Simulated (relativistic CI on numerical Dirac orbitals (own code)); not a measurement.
# Inner-shell lines of Nb³⁵⁺

These numbers are calculated, not measured: Dirac-Coulomb-Breit CI, KLI orbitals optimised for each configuration, QED by a radiative potential, valence Slater integrals scaled by 0.85 (own radial code, finite nucleus).

Configurations in the expansion: 1s²2s²2p², 1s2s²2p³, 1s2s²2p²3p, 1s2s2p³3p, 1s²2s2p³, 1s2s2p⁴. Levels of other configurations are missing.

The table holds the strongest lines. The upper levels have an inner-shell vacancy. Auger decay, open to those above the ionisation limit, is not computed, and radiative decays to configurations outside the model are missing too. Absolute energies can be off by a few tenths of a per cent, and at this charge the scaling can make term splittings too narrow, so close lines can change order. LS names give the leading component, which can be well under half, for lower levels too. Brackets number the levels in order of energy.

```tsv
E (eV)	Upper	Lower	A (s⁻¹)	gA (s⁻¹)
16774.6	1s2s2p⁴ ³D3 [33]	1s²2s2p³ ³P°2 [14]	7.82e+14	5.47e+15
16788.6	1s2s²2p³ ³D°3 [19]	1s²2s²2p² ³P2 [4]	9.24e+14	6.47e+15
16830.8	1s2s2p⁴ ³P2 [30]	1s²2s2p³ ³D°3 [9]	1.03e+15	5.14e+15
16864.9	1s2s2p⁴ ⁵P3 [24]	1s²2s2p³ ⁵S°2 [5]	9.15e+14	6.40e+15
16894.5	1s2s2p⁴ ³D1 [29]	1s²2s2p³ ³D°1 [7]	3.22e+15	9.65e+15
16894.8	1s2s2p⁴ ³D3 [33]	1s²2s2p³ ³D°3 [9]	1.71e+15	1.20e+16
16897.8	1s2s2p⁴ ⁵P2 [32]	1s²2s2p³ ³D°2 [8]	1.69e+15	8.47e+15
16899.8	1s2s2p⁴ ³P1 [37]	1s²2s2p³ ¹D°2 [12]	2.60e+15	7.79e+15
16902.1	1s2s2p⁴ ⁵P2 [25]	1s²2s2p³ ⁵S°2 [5]	2.17e+15	1.08e+16
16906.1	1s2s²2p³ ³D°1 [17]	1s²2s²2p² ³P0 [1]	2.05e+15	6.16e+15
16908.5	1s2s2p⁴ ³P1 [38]	1s²2s2p³ ³P°1 [13]	1.57e+15	4.72e+15
16913.0	1s2s²2p³ ³S°1 [20]	1s²2s²2p² ³P1 [2]	2.66e+15	7.97e+15
16913.2	1s2s²2p³ ³P°2 [26]	1s²2s²2p² ³P2 [4]	1.89e+15	9.45e+15
16913.5	1s2s2p⁴ ⁵P1 [27]	1s²2s2p³ ⁵S°2 [5]	1.51e+15	4.54e+15
16915.6	1s2s²2p³ ¹D°2 [21]	1s²2s²2p² ¹D2 [3]	2.71e+15	1.36e+16
16917.4	1s2s2p⁴ ¹D2 [39]	1s²2s2p³ ¹D°2 [12]	9.85e+14	4.92e+15
16918.2	1s2s2p⁴ ³S1 [40]	1s²2s2p³ ³P°2 [14]	2.68e+15	8.03e+15
16923.2	1s2s2p⁴ ³P2 [35]	1s²2s2p³ ³D°3 [9]	1.95e+15	9.73e+15
16924.7	1s2s2p⁴ ³P1 [34]	1s²2s2p³ ³D°2 [8]	2.02e+15	6.07e+15
16931.9	1s2s²2p³ ¹P°1 [28]	1s²2s²2p² ³P2 [4]	2.66e+15	7.98e+15
```

The calculation behind this took 0.51 s (wall time) on one thread (processor not recorded).
